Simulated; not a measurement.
Program: an electronic-structure code. Geometries: PBE0-D4/def2-TZVP. ΔE: electronic, gas phase. CCSD(T)/CBS adds triple-zeta CCSD(T) − MP2 to the extrapolated MP2 energy (def2 sets, frozen cores). This one scheme is used for every species. DFT in def2-TZVPP. B3LYP here is the variant with VWN-RPA as its local correlation; programs differ in this. Each species was taken in one conformer, which may not be the lowest.

Consider the substitution at a C–Si bond: `C[SiH]1[O][AlH]1` + `N=CS` → `CSC=N` + `[O]1[AlH][SiH2]1`.

(1) Is it downhill or uphill in electronic energy at CCSD(T)/CBS, and by how much? (Best estimate.)

(2) What do these levels give: r2SCAN-D4, ωB97M-V, PBE, r2SCAN, PBE0, B3LYP, HF/def2-TZVPP, HF/def2-QZVPP, MP2/def2-QZVPP, SCS-MP2/def2-QZVPP, MP2/CBS(def2), CCSD/CBS(def2)? (Best estimate.)

Largest T1 diagnostic among the species: 0.016.

## Answers

(1) Computed: Uphill: ΔE = +40.7 kJ/mol.

(2) The program gave: r2SCAN-D4 41.2, ωB97M-V 42.1, PBE 40.4, r2SCAN 41.3, PBE0 41.0, B3LYP 40.9, HF/def2-TZVPP 39.7, HF/def2-QZVPP 39.3, MP2/def2-QZVPP 40.0, SCS-MP2/def2-QZVPP 39.0, MP2/CBS(def2) 39.4, CCSD/CBS(def2) 41.5 kJ/mol.

Wall times of runs on species here (6 to 9 atoms): PBE0-D4/def2-TZVPP single point (4 runs), 1.2 to 3.4 s each; PBE0-D4/def2-TZVP vibrational analysis (3 runs), 44 s to 2.3 min each. They ran on 2 threads of various AMD EPYC and Arm Neoverse processors. The hosts were shared, and the program was a development build.
